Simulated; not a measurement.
Consider the ligand exchange at the Si–C bond: `C=CC([SiH3])=S` + `CB1CN1` → `CB1CN1[SiH3]` + `C=CC=S`.

Isolated molecules relaxed with PBE0-D4/def2-TZVP; ΔE leaves out vibrations. CCSD(T)/CBS adds triple-zeta CCSD(T) − MP2 to the extrapolated MP2 energy (def2 sets, frozen cores). Functionals use def2-TZVPP. B3LYP here is the variant with VWN-RPA as its local correlation; programs differ in this. One conformer a species, not always the lowest.

```csv
level,ΔE (kJ/mol),difference from CCSD(T)/CBS
PBE-D4,-80.4,9.8
r2SCAN-D4,-92.0,-1.8
PBE0-D4,-85.9,4.3
B3LYP-D4,-92.9,-2.7
PBE,-82.6,7.6
B3LYP,-96.7,-6.5
SCS-MP2/def2-TZVPP,-96.4,-6.2
CCSD/def2-TZVPP,-95.8,-5.6
HF/def2-QZVPP,-117.4,-27.2
MP2/CBS(def2),-90.9,-0.7
CCSD(T)/CBS,-90.2,0
```

Largest T1 diagnostic among the species: 0.017.

From PBE to PBE0 (25 % exact exchange), in def2-TZVPP and without D4, ΔE moves by −5.1 kJ/mol. In def2-TZVPP, CCSD(T) changes the Hartree–Fock value by +24.6 kJ/mol (the triples alone add +4.2 kJ/mol) and MP2 changes it by +23.9 kJ/mol. The D4 term adds +3.9 kJ/mol with B3LYP and +1.8 kJ/mol with PBE0; it sums over pairs of atoms, weighted by their polarisabilities, and B3LYP, whose exchange is more repulsive, gets the larger term.

CCSD(T)/CBS has its own doubt, a few kJ/mol and more with outer-core shells, so smaller differences from it don't rank the levels.

Wall times of runs on species here (8 to 13 atoms): PBE-D4/def2-TZVPP single point (4 runs), 2.3 to 3.1 s each on 2 to 4 threads; PBE0-D4/def2-TZVP vibrational analysis (2 runs), 96 s to 2 min each on 2 threads. They ran on Arm Neoverse V1 or Intel Xeon at 2.6 GHz. The hosts were shared with other jobs. The program was a development build.
